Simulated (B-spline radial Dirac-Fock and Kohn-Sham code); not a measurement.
Binding energies of Fm²⁵⁺ at several levels of theory

System: the Fm²⁵⁺ ion, [Xe] 4f14 5d7.

The density-functional columns are spherical, spin-unpolarised Dirac-Kohn-Sham results without Breit or QED terms: −ε is minus the orbital energy of the initial state and ΔSCF the difference of two total energies. The reference in the last column comes from relaxed Dirac-Fock hole states (ΔSCF) with Breit and QED corrections and a finite nucleus. All numbers are from a radial atomic solver, in eV; a selection of levels is shown. For the 1s level of heavy atoms much of the gap between ΔSCF and the reference is the Breit and QED part, -991.6 eV here; for other levels the error of the functional can be larger.

```tsv
level	LDA −ε	LDA ΔSCF	Dirac-Fock
K (1s)	142682.2	143585.0	142586.0
L1 (2s)	28054.6	28241.3	28251.3
L2 (2p1/2)	27202.9	27447.2	27307.9
L3 (2p3/2)	21362.8	21544.0	21533.4
M1 (3s)	7739.6	7804.6	7878.2
M2 (3p1/2)	7339.6	7409.8	7449.0
M3 (3p3/2)	5963.5	6023.3	6077.4
M5 (3d5/2)	5065.6	5132.7	5157.4
N1 (4s)	2518.9	2552.9	2605.8
N2 (4p1/2)	2332.0	2366.3	2406.6
N3 (4p3/2)	1954.8	1985.9	2027.7
N5 (4d5/2)	1591.0	1621.9	1647.5
N6 (4f5/2)	1201.5	1234.0	1235.6
N7 (4f7/2)	1182.5	1214.7	1217.3
O1 (5s)	1030.7	1050.7	1063.4
O2 (5p1/2)	950.6	970.2	974.9
O3 (5p3/2)	841.0	858.9	866.2
O4,5 (5d)	707.3	724.2	722.5
```

Values without a named source are computed, but for edge energies of neutral atoms, which are taken from tables.
